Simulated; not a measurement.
Species: the thulium ion Tm+. Configuration: [Xe] 4f13.5 6s0.5 (fractional occupations, a model configuration).

Method: Dirac Kohn-Sham, BLYP, spin-unpolarised, spherical densities, finite nucleus; open shells fill j = l - 1/2 first; Fermi nuclear charge, rms radius 5.2256 fm; computed with a radial shooting solver on a logarithmic mesh with Libxc functionals.

Energy parts (eV):
| part | energy |
|---|---|
| total | -369566.71 |
| kinetic | 409131.29 |
| electron-nucleus | -915747.73 |
| Hartree | 144881.03 |
| exchange-correlation | -7831.30 |

Orbitals (lengths in bohr, moments of r in powers of bohr; r(90%) holds 90 % of the orbital's charge):
orbital  occ.  eigenvalue (eV)  r(90%)  small-component weight
1s1/2       2        -59212.57  0.0363                6.68e-02
2s1/2       2        -9987.047   0.131                1.50e-02
2p1/2       2        -9521.163   0.116                1.50e-02
2p3/2       4        -8540.640   0.126                1.38e-02
3s1/2       2        -2246.158   0.324                4.84e-03
3p1/2       2        -2040.792   0.316                4.78e-03
3p3/2       4        -1833.760   0.335                4.42e-03
3d3/2       4        -1482.758   0.307                4.31e-03
3d5/2       6        -1437.502   0.313                4.21e-03
4s1/2       2        -444.3608   0.716                1.56e-03
4p1/2       2        -361.7496   0.738                1.48e-03
4p3/2       4        -315.0223   0.784                1.34e-03
4d3/2       4        -179.0134   0.852                1.15e-03
4d5/2       6        -170.5223   0.869                1.12e-03
5s1/2       2         -57.1167    1.80                3.07e-04
5p1/2       2         -35.0865    2.09                2.36e-04
5p3/2       4         -29.5311    2.28                2.01e-04
6s1/2     0.5          -8.5205    5.40                3.39e-05
4f5/2       6          -6.8300    1.47                6.56e-04
4f7/2     7.5          -5.6693    1.54                6.33e-04

The highest occupied level is 4f7/2 at -5.669 eV. Summed over all electrons, <r^2> = 47.91 bohr^2, which gives a Langevin (diamagnetic) susceptibility term of -37.9 x 10^-6 cm^3/mol.

Run time: the run behind this took 0.33 s of wall time on one thread (processor not recorded).
